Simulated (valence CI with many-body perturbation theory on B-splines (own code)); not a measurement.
# Which ion has this spectrum?

A relativistic CI+MBPT calculation for an atom or ion with 24 electrons gives these levels (cm⁻¹):

| J | Parity | E | g |
| --- | --- | --- | --- |
| 4 | even | 0 | 1.19 |
| 2 | even | 109916 | 1.20 |
| 0 | even | 370283 |  |
| 4 | even | 2494172 | 1.17 |
| 3 | even | 2500899 | 1.28 |
| 6 | even | 2564928 | 1.08 |
| 1 | even | 2568294 | 1.18 |
| 5 | even | 2576439 | 1.11 |
| 2 | even | 2684231 | 1.00 |
| 3 | even | 2699330 | 1.06 |
| 0 | even | 2800669 |  |
| 4 | even | 2874607 | 1.04 |
| 3 | even | 2900589 | 1.04 |
| 1 | even | 2903837 | 1.29 |

The energies are calculated, and their last digits are not significant.

**Question.** Which is it?
A. Es75+
B. Md77+
C. Lr79+
D. No78+

**Answer.** D. No78+, ground level (3d3/2^4 3d5/2^2) J=4.

The calculation behind this took 2.9 min of wall time on one thread of Intel Xeon at 2.3 GHz. The host was shared with other jobs.
